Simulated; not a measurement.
All-electron atom: Ac2+ in [Xe] 4f14 5d10 6s1.75 6p6 7s1 7p0.25 (fractional occupations, a model configuration). Calculated with a radial shooting solver on a logarithmic mesh with Libxc functionals: scalar-relativistic Kohn-Sham, LDA (Slater exchange, VWN5 correlation), spin-polarised, spherical densities, point nucleus; open shells are filled with parallel spins first (spin-orbit coupling, left out, can overturn this in heavy ions).

Unscreened Slater integrals over Kohn-Sham orbitals (eV). They are taken over the spin-up orbitals. Empty in this configuration: 6d.

integral     value
F0(7p,7p)   5.4803
F2(7p,7p)   3.0429
F0(7p,7s)   5.9762
G1(7p,7s)   3.4878
F0(7p,6p)   6.7733
F2(7p,6p)   1.9532
G0(7p,6p)  0.36663
G2(7p,6p)  0.52062
F0(7p,6s)   6.9326
G1(7p,6s)  0.67369
F0(7p,6d)   6.3492
F2(7p,6d)   2.6956
G1(7p,6d)   1.5668
G3(7p,6d)   1.2400
F0(7s,7s)   6.7549
F0(7s,6p)   8.0958
G1(7s,6p)  0.91649
F0(7s,6s)   8.3224
G0(7s,6s)  0.41509
F0(7s,6d)   7.4099
G2(7s,6d)   2.7909
F0(6p,6p)   12.683
F2(6p,6p)   6.9460
F0(6p,6s)   13.801
G1(6p,6s)   8.6585
F0(6p,6d)   9.9403
F2(6p,6d)   4.7189
G1(6p,6d)   5.0163
G3(6p,6d)   3.1677
F0(6s,6s)   15.441
F0(6s,6d)   10.355
G2(6s,6d)   2.4269
F0(6d,6d)   8.5861
F2(6d,6d)   4.6191
F4(6d,6d)   3.1021

Derived for the open shells (J is the average intra-shell exchange parameter used in DFT+U). 7p: J = F2/5 = 0.6086 eV.

The run behind this took 0.4 s of wall time on one thread (processor not recorded).
